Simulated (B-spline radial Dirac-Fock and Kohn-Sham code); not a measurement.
X-ray scattering factor of No³¹⁺

System: No³¹⁺ in the configuration [Xe] 4f14 5d3.

Input file task.json (cfg lists n, l and occupation; rrms is the nuclear radius in fm):

```json
{"items": [{
  "Z": 102,
  "q": 31,
  "cfg": [[1, 0, 2], [2, 0, 2], [2, 1, 6], [3, 0, 2], [3, 1, 6], [3, 2, 10], [4, 0, 2], [4, 1, 6], [4, 2, 10], [4, 3, 14], [5, 0, 2], [5, 1, 6], [5, 2, 3]],
  "A": 259,
  "rrms": 5.8989,
  "do": ["scatter"],
  "s": [0.0, 0.05, 0.1, 0.15, 0.2, 0.25, 0.3, 0.35, 0.4, 0.45, 0.5, 0.6, 0.7, 0.8, 0.9, 1.0, 1.1, 1.2, 1.4, 1.6, 1.8, 2.0, 2.5, 3.0, 3.5, 4.0, 5.0, 6.0],
  "pz": [0, 0.1, 0.2, 0.3, 0.4, 0.5, 0.6, 0.8, 1.0, 1.2, 1.4, 1.6, 1.8, 2.0, 2.5, 3.0, 4.0, 5.0, 7.0, 10.0, 15.0, 20.0, 30.0, 40.0, 60.0, 100.0],
  "hv_scatter": [8047.8, 10000, 17479.3, 20000, 30000, 200000, 500000, 1000000]
}]}
```

Run with: `python xray_run.py task.json out`

The computed values come from a radial B-spline solver: Dirac-Fock orbitals of the configuration average with a finite nucleus. f₀ is the Fourier transform of the spherical electron density, S the Waller-Hartree incoherent function, and s = sin θ/λ.

```
s (Å⁻¹)      f₀       S
      0  71.000   0.000
   0.05  70.861   0.116
    0.1  70.446   0.460
   0.15  69.765   1.016
    0.2  68.834   1.761
   0.25  67.672   2.667
    0.3  66.304   3.700
   0.35  64.758   4.830
    0.4  63.063   6.026
   0.45  61.250   7.262
    0.5  59.351   8.518
    0.6  55.406  11.031
    0.7  51.438  13.494
    0.8  47.607  15.882
    0.9  44.019  18.183
      1  40.727  20.381
    1.1  37.746  22.457
    1.2  35.062  24.394
    1.4  30.460  27.846
    1.6  26.671  30.834
    1.8  23.514  33.517
      2  20.896  36.006
    2.5  16.351  41.631
      3  13.794  46.467
    3.5  12.073  50.385
      4  10.556  53.405
      5   7.875  57.619
      6   6.100  60.517
```

f₀ starts at the number of electrons, 71, and has fallen to half at s ≈ 1.18 Å⁻¹. The sum of ⟨r²⟩ over the electrons is 7.573 bohr².
